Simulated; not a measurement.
Calculated with an electronic-structure code (gas phase, PBE0-D4/def2-TZVP geometries, no zero-point term in ΔE). CBS: MP2 limit from def2 TZ/QZ plus the TZ coupled-cluster correction, frozen cores. This one scheme is used for every species. DFT in def2-TZVPP. HSE06 is defined as in plane-wave codes. def2 core potentials past Kr. For In outer-core shells are correlated without core-valence functions, which leaves a few kJ/mol of doubt a bond. Each species was taken in one conformer, which may not be the lowest.

`[OH][AlH][Cl]` + `FC(F)(F)C1=CC(C(F)(F)F)=[O+][In-]([F])([F])[O]1` → `[OH][Al-]1([Cl])[O]C(C(F)(F)F)=CC(C(F)(F)F)=[O+]1` + `[F][InH][F]`  (redistribution)

| level | ΔE (eV) |
| --- | --- |
| r2SCAN-D4 | -1.54 |
| CAM-B3LYP-D4 | -1.54 |
| ωB97M-V | -1.49 |
| PBE | -1.44 |
| HSE06 | -1.49 |
| RPA@PBE/def2-TZVPP | -1.33 |
| MP2/def2-QZVPP | -1.37 |
| CCSD/CBS(def2) | -1.36 |

(1) What does CCSD(T)/CBS give? (An estimate is asked.)

Largest T1 diagnostic among the species: 0.017.

Results:

(1) The program gave: -1.33 eV. The listed levels differ from it by -0.21, -0.21, -0.16, -0.11, -0.16, 0.00, -0.04, -0.03 eV.

The D4 term adds −0.05 eV with B3LYP and −0.03 eV with PBE0; it sums over pairs of atoms, weighted by their polarisabilities, and B3LYP, whose exchange is more repulsive, gets the larger term. From BLYP to BHLYP (50 % exact exchange), in def2-TZVPP and without D4, ΔE moves by −0.08 eV. Leaving LDA and LC-ωPBE aside and taking each functional with its dispersion term where it has one, the values, not all of them listed here, spread over 0.14 eV, from r2SCAN0-D4 to B2PLYP. LDA lies −0.17 eV from PBE without D4.

B3LYP here is the variant with VWN-RPA as its local correlation; programs differ in this.

CCSD(T)/CBS has its own doubt, a few kJ/mol and more with outer-core shells, so smaller differences from it don't rank the levels.

Wall-clock times of runs on species here (4 to 18 atoms): PBE0-D4/def2-TZVPP single point (4 runs), 0.9 to 3.6 s each on 2 to 11 threads, plus one NVIDIA H100 GPU for 2 of the runs; LC-wPBE/def2-TZVPP single point (2 runs), 2.6 to 4 s each on one NVIDIA H100 GPU, with 10 to 11 threads; MP2/def2-QZVPP single point (3 runs), 6.5 to 8 s each on 2 to 11 threads, plus one NVIDIA H100 GPU for 2 of the runs; CCSD(T)/def2-QZVPP single point, 3.2 min on 2 threads. The processor was AMD EPYC 7R13 (where recorded). Some hosts were shared, and the program was a development build.
